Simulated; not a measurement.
Input (wB97M-V/def2-TZVPD):

Input:
```yaml
crystal:
  periodic: [false, false, false]
  atoms:
    - {symbol: Na, position_ang: [0.00000000, 0.00000000, 0.00000000]}
basis:
  gaussian:
    orbitals: def2-TZVPD
hamiltonian:
  xc: {name: wB97M-V}
total_charge: 1
scf: {lower_state_search: full}
```

Output:

```
Functional definition: wB97M-V
integrals: 0.02 GiB planned
253 factors; their error is unknown
integrals: 0.05 GiB planned
64 factors; integrals over basis functions are off by at most 8.8e-5 eV
mean field: 0.12 GiB planned
mean field evaluation 1: about -4410.1000 eV, gradient 1.3e0 eV
mean field evaluation 2: about -4410.1000 eV, gradient 1.3e0 eV
mean field evaluation 4: about -4410.1016 eV, gradient 2.6e-2 eV
mean field evaluation 8: about -4410.1141 eV, gradient 4.0e-5 eV
mean field -4410.11414334 eV, -162.0687054849 hartree, gradient 4.0e-5 eV, S^2 0.000000; 0 other end points of the search recorded, 0 dependent functions left out
reference -4410.11416023 eV, -162.0687061056 hartree; 5, 5 occupied and 30, 30 virtual orbitals, 253 factors
Total energy: -4410.11416023 eV, -162.0687061056 hartree
```
